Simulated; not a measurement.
All-electron atom: Cf IV in [Rn] 5f9.

Method: scalar-relativistic Kohn-Sham, PBE, spin-polarised, spherical densities, finite nucleus; open shells are filled with parallel spins first (spin-orbit coupling, left out, can overturn this in heavy ions); Fermi nuclear charge, rms radius 5.84 fm (estimated from 0.836 A^(1/3) + 0.57 fm); computed with a radial shooting solver on a logarithmic mesh with Libxc functionals.

Energy parts (eV):
total: -895566.41
kinetic: 1082546.34
electron-nucleus: -2291329.48
Hartree: 327613.69
exchange-correlation: -14396.97

Orbitals (lengths in bohr, moments of r in powers of bohr; <r^-3> diverges for s and p1/2; r(max) is where P^2 peaks; r(90%) holds 90 % of the orbital's charge):
[
 {"orbital": "1s up", "occ.": "1", "eigenvalue (eV)": "-135515.7", "<1/r>": "138.0", "r(90%)": "0.0231", "<r^-3>": "-", "r(max)": "0.007212"},
 {"orbital": "1s down", "occ.": "1", "eigenvalue (eV)": "-135515.7", "<1/r>": "138.0", "r(90%)": "0.0231", "<r^-3>": "-", "r(max)": "0.007212"},
 {"orbital": "2s up", "occ.": "1", "eigenvalue (eV)": "-25997.32", "<1/r>": "32.58", "r(90%)": "0.0815", "<r^-3>": "-", "r(max)": "0.04370"},
 {"orbital": "2s down", "occ.": "1", "eigenvalue (eV)": "-25997.30", "<1/r>": "32.58", "r(90%)": "0.0815", "<r^-3>": "-", "r(max)": "0.04370"},
 {"orbital": "2p up", "occ.": "3", "eigenvalue (eV)": "-21097.60", "<1/r>": "26.21", "r(90%)": "0.0809", "<r^-3>": "62450", "r(max)": "0.03806"},
 {"orbital": "2p down", "occ.": "3", "eigenvalue (eV)": "-21097.57", "<1/r>": "26.21", "r(90%)": "0.0809", "<r^-3>": "62450", "r(max)": "0.03806"},
 {"orbital": "3s up", "occ.": "1", "eigenvalue (eV)": "-6717.332", "<1/r>": "11.93", "r(90%)": "0.198", "<r^-3>": "-", "r(max)": "0.1242"},
 {"orbital": "3s down", "occ.": "1", "eigenvalue (eV)": "-6716.660", "<1/r>": "11.94", "r(90%)": "0.198", "<r^-3>": "-", "r(max)": "0.1242"},
 {"orbital": "3p up", "occ.": "3", "eigenvalue (eV)": "-5376.719", "<1/r>": "10.16", "r(90%)": "0.210", "<r^-3>": "15530", "r(max)": "0.1286"},
 {"orbital": "3p down", "occ.": "3", "eigenvalue (eV)": "-5376.007", "<1/r>": "10.17", "r(90%)": "0.210", "<r^-3>": "15530", "r(max)": "0.1286"},
 {"orbital": "3d up", "occ.": "5", "eigenvalue (eV)": "-4322.674", "<1/r>": "9.355", "r(90%)": "0.198", "<r^-3>": "1622", "r(max)": "0.1055"},
 {"orbital": "3d down", "occ.": "5", "eigenvalue (eV)": "-4322.114", "<1/r>": "9.355", "r(90%)": "0.198", "<r^-3>": "1623", "r(max)": "0.1055"},
 {"orbital": "4s up", "occ.": "1", "eigenvalue (eV)": "-1794.559", "<1/r>": "5.229", "r(90%)": "0.413", "<r^-3>": "-", "r(max)": "0.2757"},
 {"orbital": "4s down", "occ.": "1", "eigenvalue (eV)": "-1794.135", "<1/r>": "5.228", "r(90%)": "0.413", "<r^-3>": "-", "r(max)": "0.2758"},
 {"orbital": "4p up", "occ.": "3", "eigenvalue (eV)": "-1357.604", "<1/r>": "4.521", "r(90%)": "0.453", "<r^-3>": "4224", "r(max)": "0.2978"},
 {"orbital": "4p down", "occ.": "3", "eigenvalue (eV)": "-1357.255", "<1/r>": "4.520", "r(90%)": "0.453", "<r^-3>": "4222", "r(max)": "0.2978"},
 {"orbital": "4d up", "occ.": "5", "eigenvalue (eV)": "-956.3218", "<1/r>": "4.080", "r(90%)": "0.479", "<r^-3>": "407.2", "r(max)": "0.3003"},
 {"orbital": "4d down", "occ.": "5", "eigenvalue (eV)": "-955.9308", "<1/r>": "4.080", "r(90%)": "0.479", "<r^-3>": "407.1", "r(max)": "0.3003"},
 {"orbital": "4f up", "occ.": "7", "eigenvalue (eV)": "-545.4710", "<1/r>": "3.742", "r(90%)": "0.485", "<r^-3>": "93.38", "r(max)": "0.2576"},
 {"orbital": "4f down", "occ.": "7", "eigenvalue (eV)": "-544.8353", "<1/r>": "3.742", "r(90%)": "0.485", "<r^-3>": "93.37", "r(max)": "0.2577"},
 {"orbital": "5s up", "occ.": "1", "eigenvalue (eV)": "-432.2078", "<1/r>": "2.405", "r(90%)": "0.831", "<r^-3>": "-", "r(max)": "0.5639"},
 {"orbital": "5s down", "occ.": "1", "eigenvalue (eV)": "-430.1599", "<1/r>": "2.411", "r(90%)": "0.829", "<r^-3>": "-", "r(max)": "0.5632"},
 {"orbital": "5p up", "occ.": "3", "eigenvalue (eV)": "-293.3128", "<1/r>": "2.053", "r(90%)": "0.947", "<r^-3>": "1068", "r(max)": "0.6300"},
 {"orbital": "5p down", "occ.": "3", "eigenvalue (eV)": "-290.6783", "<1/r>": "2.059", "r(90%)": "0.945", "<r^-3>": "1075", "r(max)": "0.6289"},
 {"orbital": "5d up", "occ.": "5", "eigenvalue (eV)": "-157.5823", "<1/r>": "1.722", "r(90%)": "1.12", "<r^-3>": "86.11", "r(max)": "0.7040"},
 {"orbital": "5d down", "occ.": "5", "eigenvalue (eV)": "-154.4898", "<1/r>": "1.727", "r(90%)": "1.12", "<r^-3>": "86.77", "r(max)": "0.7023"},
 {"orbital": "5f up", "occ.": "7", "eigenvalue (eV)": "-34.1407", "<1/r>": "1.185", "r(90%)": "1.76", "<r^-3>": "10.39", "r(max)": "0.8647"},
 {"orbital": "5f down", "occ.": "2", "eigenvalue (eV)": "-31.1345", "<1/r>": "1.170", "r(90%)": "1.82", "<r^-3>": "10.19", "r(max)": "0.8638"},
 {"orbital": "6s up", "occ.": "1", "eigenvalue (eV)": "-85.7241", "<1/r>": "1.033", "r(90%)": "1.82", "<r^-3>": "-", "r(max)": "1.180"},
 {"orbital": "6s down", "occ.": "1", "eigenvalue (eV)": "-82.9894", "<1/r>": "1.024", "r(90%)": "1.84", "<r^-3>": "-", "r(max)": "1.184"},
 {"orbital": "6p up", "occ.": "3", "eigenvalue (eV)": "-52.2666", "<1/r>": "0.8134", "r(90%)": "2.28", "<r^-3>": "174.4", "r(max)": "1.420"},
 {"orbital": "6p down", "occ.": "3", "eigenvalue (eV)": "-50.3144", "<1/r>": "0.8002", "r(90%)": "2.32", "<r^-3>": "166.8", "r(max)": "1.432"}
]

The highest occupied level is 5f down at -31.134 eV. The density falls to 0.001 e/bohr^3 at r = 3.37 bohr. The electron density at the nucleus is 1.149e+07 e/bohr^3 (large components only). Summed over all electrons, <r^2> = 49.16 bohr^2, which gives a Langevin (diamagnetic) susceptibility term of -38.9 x 10^-6 cm^3/mol.

The calculation behind this took 0.36 s on one thread (processor not recorded).
